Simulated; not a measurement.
The argon ion Ar7+, 11 electrons, occupied as [He] 2s2 2p5 3s2 (not the ground configuration). All-electron calculation, scalar-relativistic Kohn-Sham, PBEsol, spin-polarised, spherical densities, finite nucleus; open shells are filled with parallel spins first; Fermi nuclear charge, rms radius 3.4274 fm. Program: a radial shooting solver on a logarithmic mesh with Libxc functionals.

Unscreened Slater integrals over Kohn-Sham orbitals (cm^-1). They are taken over the spin-up orbitals.

\begin{tabular}{lr}
integral & value \\ \hline
F0(3s,3s) & 177030 \\
F0(3s,2p) & 232660 \\
G1(3s,2p) & 21550 \\
F0(3s,2s) & 229190 \\
G0(3s,2s) & 17132 \\
F0(2p,2p) & 556480 \\
F2(2p,2p) & 260970 \\
F0(2p,2s) & 518570 \\
G1(2p,2s) & 303440 \\
F0(2s,2s) & 493710 \\
\end{tabular}

Derived for the open shells (J is the average intra-shell exchange parameter used in DFT+U). 2p: J = F2/5 = 52190 cm^-1.

The calculation behind this took 0.09 s of wall time on one thread (processor not recorded).
